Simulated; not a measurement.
Molecular dynamics of LiNb16

Input file:

```yaml
crystal:
  lattice:
    - [6.6, 0.0, 0.0]
    - [0.0, 6.6, 0.0]
    - [0.0, 0.0, 6.6]
  atoms:
    - { symbol: Nb, position: [-0.03804442, 0.02812722, 0.00011503] }
    - { symbol: Nb, position: [0.53687496, 0.02744886, 0.00012923] }
    - { symbol: Nb, position: [0.00332117, 0.50943001, 0.00032386] }
    - { symbol: Nb, position: [-0.00182955, -0.00532184, 0.50019524] }
    - { symbol: Nb, position: [0.24968177, 0.24118784, 0.24668688] }
    - { symbol: Nb, position: [0.49598287, 0.5094796, 0.00033432] }
    - { symbol: Nb, position: [0.50138389, -0.00541039, 0.50021368] }
    - { symbol: Nb, position: [0.74959395, 0.26274598, 0.25482837] }
    - { symbol: Nb, position: [-0.0047798, 0.48790174, 0.50040232] }
    - { symbol: Nb, position: [0.24989924, 0.72258065, 0.28802976] }
    - { symbol: Nb, position: [0.24966994, 0.24114157, 0.75400171] }
    - { symbol: Nb, position: [0.5043647, 0.4878292, 0.50041349] }
    - { symbol: Nb, position: [0.74981014, 0.75594856, 0.25183728] }
    - { symbol: Nb, position: [0.7495822, 0.26280796, 0.74561454] }
    - { symbol: Nb, position: [0.2498832, 0.72321346, 0.71311598] }
    - { symbol: Nb, position: [0.74979173, 0.75602527, 0.74862549] }
    - { symbol: Li, position: [0.24889172, 0.87534789, 0.00106982] }
basis:
  ecutwfc: 420.0
kpoints:
  mp_grid: { grid: [3, 3, 3] }
hamiltonian:
  xc: pbesol
scf:
  occupations: { method: fermi_dirac, width: 0.15 }
  lower_state_search: "off"
md:
  timestep: 1
  n_steps: 100
  ensemble: nvt_langevin
  temperature: 1200.0
  initial_velocities: maxwell_boltzmann
  seed: 107932
  friction: 0.01
```

Command:

```bash
$ dft run input.yaml --threads 4 --pin off --max-ram 10240MiB --backend cpu --events-out ev --progress --plain --runs-dir out
```

It starts from a relaxed structure.

Output, in part (one step line in 4):

```
md step     0: t =     0.00 fs  T =  1129.4 K  F+E_penalty+E_count = -72126.85483264 eV  E_kin = 2.481792 eV  (7 SCF iters)
md step     4: t =     4.00 fs  T =   994.6 K  F+E_penalty+E_count = -72126.80688634 eV  E_kin = 2.185515 eV  (6 SCF iters)
md step     8: t =     8.00 fs  T =   966.3 K  F+E_penalty+E_count = -72126.68530122 eV  E_kin = 2.123279 eV  (5 SCF iters)
md step    12: t =    12.00 fs  T =   916.3 K  F+E_penalty+E_count = -72126.51383261 eV  E_kin = 2.013555 eV  (4 SCF iters)
md step    16: t =    16.00 fs  T =   879.5 K  F+E_penalty+E_count = -72126.29907764 eV  E_kin = 1.932660 eV  (4 SCF iters)
md step    20: t =    20.00 fs  T =   895.8 K  F+E_penalty+E_count = -72126.04165990 eV  E_kin = 1.968452 eV  (6 SCF iters)
md step    24: t =    24.00 fs  T =   939.7 K  F+E_penalty+E_count = -72125.73522872 eV  E_kin = 2.064808 eV  (4 SCF iters)
md step    28: t =    28.00 fs  T =   837.0 K  F+E_penalty+E_count = -72125.42128617 eV  E_kin = 1.839344 eV  (4 SCF iters)
md step    32: t =    32.00 fs  T =   782.3 K  F+E_penalty+E_count = -72125.15745161 eV  E_kin = 1.719042 eV  (5 SCF iters)
md step    36: t =    36.00 fs  T =   713.3 K  F+E_penalty+E_count = -72124.92862196 eV  E_kin = 1.567354 eV  (4 SCF iters)
md step    40: t =    40.00 fs  T =   746.0 K  F+E_penalty+E_count = -72124.75951312 eV  E_kin = 1.639195 eV  (6 SCF iters)
md step    44: t =    44.00 fs  T =   675.6 K  F+E_penalty+E_count = -72124.62932988 eV  E_kin = 1.484595 eV  (4 SCF iters)
md step    48: t =    48.00 fs  T =   776.9 K  F+E_penalty+E_count = -72124.48902255 eV  E_kin = 1.707172 eV  (4 SCF iters)
md step    52: t =    52.00 fs  T =   713.6 K  F+E_penalty+E_count = -72124.36219331 eV  E_kin = 1.568011 eV  (4 SCF iters)
md step    56: t =    56.00 fs  T =   737.6 K  F+E_penalty+E_count = -72124.26323827 eV  E_kin = 1.620906 eV  (4 SCF iters)
md step    60: t =    60.00 fs  T =   656.3 K  F+E_penalty+E_count = -72124.22308397 eV  E_kin = 1.442272 eV  (6 SCF iters)
md step    64: t =    64.00 fs  T =   629.0 K  F+E_penalty+E_count = -72124.21779785 eV  E_kin = 1.382095 eV  (5 SCF iters)
md step    68: t =    68.00 fs  T =   679.5 K  F+E_penalty+E_count = -72124.21018567 eV  E_kin = 1.493156 eV  (4 SCF iters)
md step    72: t =    72.00 fs  T =   687.9 K  F+E_penalty+E_count = -72124.18826565 eV  E_kin = 1.511609 eV  (5 SCF iters)
md step    76: t =    76.00 fs  T =   833.8 K  F+E_penalty+E_count = -72124.16791466 eV  E_kin = 1.832177 eV  (5 SCF iters)
md step    80: t =    80.00 fs  T =   806.7 K  F+E_penalty+E_count = -72124.14253909 eV  E_kin = 1.772722 eV  (6 SCF iters)
md step    84: t =    84.00 fs  T =   854.4 K  F+E_penalty+E_count = -72124.12404300 eV  E_kin = 1.877463 eV  (5 SCF iters)
md step    88: t =    88.00 fs  T =   834.7 K  F+E_penalty+E_count = -72124.11477523 eV  E_kin = 1.834262 eV  (5 SCF iters)
md step    92: t =    92.00 fs  T =   892.9 K  F+E_penalty+E_count = -72124.09630183 eV  E_kin = 1.962023 eV  (5 SCF iters)
md step    96: t =    96.00 fs  T =   986.4 K  F+E_penalty+E_count = -72124.08496222 eV  E_kin = 2.167439 eV  (4 SCF iters)
md step   100: t =   100.00 fs  T =   905.0 K  F+E_penalty+E_count = -72124.10394646 eV  E_kin = 1.988676 eV  (6 SCF iters)
```

All steps were run. The mean temperature of the second half is 35 % below the set value. A run of 0.1 ps of so small a system gives no equilibrium averages. Limits of this set-up: coarse k mesh, a small cell, in which the defect meets its images.

Mean squared displacements from the first frame to the last, about the centre of mass: Nb 0.06 Å², Li 0.05 Å².

Last frame:

```xyz
17
Lattice="6.6000 0.0000 0.0000 0.0000 6.6000 0.0000 0.0000 0.0000 6.6000" Properties=species:S:1:pos:R:3
Nb -0.236 -0.030 0.175
Nb 3.736 0.230 0.051
Nb -0.136 3.458 -0.324
Nb 0.121 -0.111 3.285
Nb 1.451 1.624 1.318
Nb 3.321 3.392 -0.191
Nb 3.466 -0.003 3.442
Nb 4.915 1.727 1.696
Nb -0.206 3.082 3.257
Nb 1.629 4.601 1.669
Nb 1.549 1.562 5.072
Nb 3.196 2.935 3.305
Nb 4.943 4.941 1.762
Nb 5.168 1.793 4.924
Nb 1.808 4.770 4.388
Nb 4.910 5.066 4.833
Li 1.834 5.666 -0.147
```

Run time: 18 min on 4 threads of Intel(R) Xeon(R) Platinum 8259CL CPU @ 2.50GHz (Skylake/Cascade Lake) (shared host), peak memory 1.7 GiB.
